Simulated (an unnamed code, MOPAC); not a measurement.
(C2H5SiO1.5)8 cube, neutral singlet in the gas phase. 

Z-matrix (Å, degrees):
```
O
Si 1 1.6645
O 2 1.6637 1 109.65
O 2 1.6638 3 109.71 1 -120.16
Si 4 1.6638 2 150.54 3 57.35
O 5 1.6639 4 109.39 2 -54.85
Si 6 1.6641 5 149.76 4 56.07
O 7 1.6635 6 109.59 5 61.81
Si 1 1.6647 2 147.57 3 -66.50
O 9 1.6637 1 109.45 2 -53.33
Si 10 1.6636 9 151.37 1 61.54
O 9 1.6638 10 109.70 11 -58.75
O 11 1.6650 10 109.66 9 -63.83
O 11 1.6657 10 109.38 9 56.54
Si 14 1.6631 11 148.65 10 -54.77
O 15 1.6656 14 109.77 11 57.10
Si 16 1.6632 15 147.94 14 -62.19
O 17 1.6636 16 109.70 15 -55.74
Si 18 1.6637 17 150.96 16 58.40
O 19 1.6634 18 109.55 17 -58.98
C 15 1.8615 14 110.01 11 177.00
H 21 1.1114 15 107.51 14 56.15
H 21 1.1115 22 105.98 15 114.70
C 21 1.5356 22 111.10 23 120.77
H 24 1.1091 21 111.08 22 61.56
H 24 1.1091 25 107.68 21 122.87
H 24 1.1092 25 107.19 26 115.58
C 11 1.8616 10 108.97 9 175.73
H 28 1.1113 11 107.68 10 178.01
H 28 1.1115 29 105.97 11 114.74
C 28 1.5357 29 111.11 30 120.76
H 31 1.1091 28 111.93 29 -58.86
H 31 1.1092 32 107.64 28 -122.37
H 31 1.1092 32 107.66 33 -115.23
C 19 1.8618 20 109.94 7 176.87
H 35 1.1114 19 107.51 20 -56.53
H 35 1.1115 36 105.95 19 -114.63
C 35 1.5356 36 111.11 37 -120.67
H 38 1.1091 35 111.12 36 179.60
H 38 1.1091 39 107.67 35 122.87
H 38 1.1095 39 107.16 40 115.46
C 17 1.8618 16 110.01 15 -175.90
H 42 1.1114 17 107.41 16 -56.01
H 42 1.1115 43 105.96 17 -114.73
C 42 1.5356 43 111.01 44 -120.73
H 45 1.1090 42 111.09 43 -62.01
H 45 1.1091 46 107.68 42 -122.87
H 45 1.1095 46 107.16 47 -115.46
C 7 1.8618 8 110.03 15 -175.14
H 49 1.1114 7 107.52 8 56.82
H 49 1.1115 50 105.97 7 114.71
C 49 1.5356 50 111.10 51 120.68
H 52 1.1091 49 111.11 50 -179.60
H 52 1.1091 53 107.67 49 -122.88
H 52 1.1095 53 107.17 54 -115.47
C 5 1.8619 4 108.85 2 -174.20
H 56 1.1113 5 107.71 4 -179.67
H 56 1.1115 57 105.96 5 -114.72
C 56 1.5358 57 111.11 58 -120.66
H 59 1.1091 56 111.91 57 59.11
H 59 1.1091 60 107.69 56 -122.40
H 59 1.1096 60 107.54 61 -115.15
C 9 1.8619 10 109.00 11 -179.25
H 63 1.1114 9 107.58 10 178.84
H 63 1.1115 64 105.96 9 114.74
C 63 1.5357 64 111.09 65 120.69
H 66 1.1091 63 111.93 64 -59.09
H 66 1.1091 67 107.68 63 122.40
H 66 1.1095 67 107.56 68 115.17
C 2 1.8619 3 109.98 19 178.86
H 70 1.1114 2 107.63 3 -59.55
H 70 1.1115 71 105.96 2 -114.67
C 70 1.5357 71 111.10 72 -120.68
H 73 1.1091 70 111.11 71 179.57
H 73 1.1091 74 107.70 70 122.90
H 73 1.1096 74 107.13 75 115.43
```
Charge 0, multiplicity 1.

All levels are single points at this geometry (PBE-D3(BJ)/def2-SVP); Pople sets use spherical d functions. Orbital energies aren't observables, and empty levels follow the basis.

```csv
level,HOMO (eV),LUMO (eV),gap (eV),dipole (D),"vertical IE, Delta-SCF (eV)"
PBE-D3(BJ)/def2-SVP in the unnamed code,-6.52,-0.13,6.40,0.06,8.27
PBE0-D3(BJ)/def2-SVP in the unnamed code,-8.27,0.68,8.95,0.06,9.32
AM1 in MOPAC,-10.15,1.17,11.33,0.32,–
PM3 in MOPAC,-7.79,1.91,9.70,0.43,–
PM6 in MOPAC,-9.52,0.20,9.72,0.09,–
PM7 in MOPAC,-9.95,0.57,10.52,0.13,–
```

The unnamed code is a quantum-chemistry and plane-wave program.
